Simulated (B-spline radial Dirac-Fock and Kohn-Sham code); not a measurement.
# Kohn-Sham estimates against Dirac-Fock for the levels of At⁷²⁺

System: astatine as At⁷²⁺, configuration [Ne] 3s2 3p1.

The density-functional columns are spherical, spin-unpolarised Dirac-Kohn-Sham results without Breit or QED terms: −ε is minus the orbital energy of the initial state and ΔSCF the difference of two total energies. The reference in the last column comes from Dirac-Fock (average of configuration) total-energy differences with a finite nucleus, the Breit interaction including its frequency dependence, and self-energy and vacuum-polarisation corrections. All numbers are from a radial atomic solver, in eV; a selection of levels is shown. The Kohn-Sham columns are given as differences from the reference. For the 1s level of heavy atoms much of the gap between ΔSCF and the reference is the Breit and QED part, -550.3 eV here; for other levels the error of the functional can be larger.

```tsv
level	LDA −ε − DF	LDA ΔSCF − DF	Dirac-Fock
K (1s)	-198.1	+547.7	102486.9
L1 (2s)	-205.6	-21.2	23875.4
L2 (2p1/2)	-129.3	+97.9	23243.0
L3 (2p3/2)	-154.4	+38.8	20598.4
M1 (3s)	-45.2	+29.4	9690.2
M2,3 (3p)	-62.0	+13.7	9021.8
```

Values without a named source are computed, but for edge energies of neutral atoms, which are taken from tables.
